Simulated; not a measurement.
The curium anion Cm- inside a hard spherical wall (all orbitals vanish at R), configuration held at [Rn] 5f7 6d2 7s2 and not refilled when levels cross. Method: scalar-relativistic Kohn-Sham, PBE, spin-polarised, spherical densities, finite nucleus; open shells are filled with parallel spins first (spin-orbit coupling, left out, can overturn this in heavy ions); Fermi nuclear charge, rms radius 5.8153 fm; computed with a radial shooting solver on a logarithmic mesh with Libxc functionals. Eigenvalues in eV for spin up, with the zero of energy where the potential of the charges vanishes at infinity; a dash marks a level that is unbound or too diffuse for the functional's potential to be trusted. A positive occupied level is held by the wall or, in an anion where self-interaction has pushed it up, behind a barrier. The pressure on the wall is -dE/dV.

R (bohr)  E (hartree)  kinetic (hartree)    e(6p)   e(5f)   e(7s)  e(7p, empty)   e(6d)  e(7d, empty)  pressure (GPa)
20        -31199.5159          37332.969  -22.155  -3.323  -0.743         1.667   1.791         2.376         0.00282
15        -31199.5127          37332.963  -21.701  -2.864  -0.420         2.104   2.163         3.611          0.0102
12        -31199.5074          37332.976  -21.254  -2.415  -0.120         2.586   2.534         5.064          0.0517
10        -31199.4959          37333.022  -20.649  -1.806   0.296         3.271   3.045         6.899           0.225
5         -31198.9831          37334.926  -13.596   5.553   8.262        16.114  10.230        30.967            44.4
4         -31198.0694          37338.409   -8.364  11.481  18.473        31.562  17.060        54.154             239
3.5       -31196.8530          37343.199   -3.301  17.266  30.200        48.130  24.098        76.850             670
2         -31165.0504          37455.774   76.628  87.055  229.44        288.07  134.66        360.27           44300

Run times: 8 timed runs behind this needed 0.33 to 0.5 s of wall time each (median 0.36 s), on one thread (processor not recorded).
